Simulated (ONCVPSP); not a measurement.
# Building the ONCV potential for Yb (PBEsol, scalar-relativistic).

* Element: Yb
* Generator: ONCVPSP 4.0.1
* Type: optimised norm-conserving Vanderbilt (ONCV)
* Functional: PBEsol
* Relativity: scalar-relativistic
* Frozen core: [Kr]
* Valence charge: 34
* Reference configuration: 4d10 4f14 5s2 5p6 6s1.5 (charge +0.5)
* Partial waves: 5s+6s: rc 1.80 bohr, ncon 4, nbas 7, qcut 7.1 1/bohr, 2 projectors; 5p: rc 0.55 bohr, ncon 3, nbas 7, qcut 14.6 1/bohr, 2 projectors, debl 2.2 Ha; 4d: rc 0.75 bohr, ncon 5, nbas 10, qcut 25 1/bohr, 1 projector; 4f: rc 1.30 bohr, ncon 4, nbas 8, qcut 10.7 1/bohr, 2 projectors, debl 3.5 Ha
* Local potential: polynomial inside 0.55 bohr (lpopt 5, dvloc0 -1 Ha)
* Core correction: none

All-electron outer shells of the reference configuration (PBEsol, scalar-relativistic, ld1.x):

| shell | level (eV) | outermost node (bohr) | outermost maximum (bohr) |
| --- | --- | --- | --- |
| 4d | -181.00 | 0.24 | 0.49 |
| 5s | -58.22 | 0.58 | 1.07 |
| 5p | -30.71 | 0.62 | 1.24 |
| 6s | -6.52 | 1.46 | 3.16 |
| 4f | -6.27 | – | 0.49 |

Q: Does this generation succeed?

A: No. ONCVPSP 4.0.1 stopped with "oncvpsp: lschvkbb ERROR 2 1 100": the bound-state solver with the separable projectors failed. The 5p radius of 0.55 bohr lies inside the outermost node of the all-electron wave at 0.62 bohr.

Timing: the ONCVPSP run behind this lasted 1.7 s of wall time on one thread (processor not recorded).
